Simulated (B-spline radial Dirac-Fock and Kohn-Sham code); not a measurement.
**6p3/2 photoionisation of Lr⁺ near threshold**

System: lawrencium as Lr⁺, 1s2 2s2 2p6 3s2 3p6 3d10 4s2 4p6 4d10 4f14 5s2 5p6 5d10 5f14 6s2 6p6 7s2. The computed 6p3/2 threshold is 39.01 eV; without correlation, outer thresholds are uncertain by 1 to 2 eV.

The computed values come from an atomic code on a B-spline grid: the independent-particle Dirac-Slater model, thresholds from Dirac-Fock. Interchannel coupling and autoionising resonances are not included, so magnitudes near threshold are approximate.

```csv
kinetic energy (eV),σ (Mb),β
1.5,6.52,1.54
1.9,6.30,1.58
2.3,6.05,1.63
2.9,5.74,1.68
3.7,5.39,1.73
4.6,5.00,1.78
5.7,4.56,1.83
7.2,4.08,1.87
9.0,3.57,1.91
11.2,3.05,1.94
14.0,2.53,1.96
17.5,2.05,1.95
21.9,1.60,1.91
27.4,1.20,1.81
34.2,0.881,1.66
42.8,0.633,1.44
53.5,0.448,1.14
66.9,0.315,0.78
83.7,0.222,0.40
104.7,0.161,0.05
130.9,0.120,-0.23
163.6,0.0921,-0.37
204.6,0.0720,-0.37
255.8,0.0568,-0.28
319.9,0.0447,-0.12
400.0,0.0351,0.07
```

The cross section shows no minimum in this range. It is largest at the lowest energy, 6.52 Mb. β ranges from -0.37 (at 204.6 eV) to 1.96.
